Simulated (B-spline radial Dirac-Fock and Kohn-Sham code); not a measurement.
Mt: eigenvalues, ΔSCF and the reference

System: neutral meitnerium in the configuration 1s2 2s2 2p6 3s2 3p6 3d10 4s2 4p6 4d10 4f14 5s2 5p6 5d10 5f14 6s2 6p6 6d9 (not the ground configuration).

The density-functional columns are spherical, spin-unpolarised Dirac-Kohn-Sham results without Breit or QED terms: −ε is minus the orbital energy of the initial state and ΔSCF the difference of two total energies. The reference in the last column comes from multi-electron Dirac-Fock with separately optimised hole states, Breit and Lamb-shift corrections added in first order. All numbers are from a B-spline atomic structure program, in eV; a selection of levels is shown. The Kohn-Sham columns are given as differences from the reference. For the 1s level of heavy atoms much of the gap between ΔSCF and the reference is the Breit and QED part, -1365.3 eV here; for other levels the error of the functional can be larger.

```tsv
level	LDA −ε − DF	LDA ΔSCF − DF	Dirac-Fock
K (1s)	+344.7	+1395.3	177308.8
L1 (2s)	-168.0	+37.7	35778.2
L2 (2p1/2)	-45.0	+236.5	34711.6
L3 (2p3/2)	-156.2	+29.3	25537.0
M1 (3s)	-135.0	-75.4	9592.9
M2 (3p1/2)	-98.2	-31.7	9094.6
M3 (3p3/2)	-109.4	-58.4	6875.4
M4 (3d3/2)	-82.3	-19.2	6118.4
M5 (3d5/2)	-88.0	-29.3	5729.4
N1 (4s)	-82.7	-58.7	2732.4
N2 (4p1/2)	-68.1	-43.6	2493.8
N3 (4p3/2)	-66.9	-46.6	1864.2
N4 (4d3/2)	-50.3	-29.2	1495.9
N5 (4d5/2)	-49.9	-29.8	1391.1
N6 (4f5/2)	-27.3	-5.2	905.8
N7 (4f7/2)	-28.0	-6.3	876.1
O1 (5s)	-34.7	-23.5	696.1
O2 (5p1/2)	-27.9	-17.0	590.7
O3 (5p3/2)	-31.3	-21.8	417.6
O4 (5d3/2)	-20.8	-11.8	262.9
O6 (5f5/2)	-5.4	+2.1	54.87
O7 (5f7/2)	-5.5	+1.9	50.02
P1 (6s)	-10.9	-4.7	119.6
P2 (6p1/2)	-7.5	-1.6	82.52
P3 (6p3/2)	-7.0	-1.8	48.65
P4,5 (6d)	-1.7	+2.5	6.43
```

Values without a named source are computed, but for edge energies of neutral atoms, which are taken from tables.
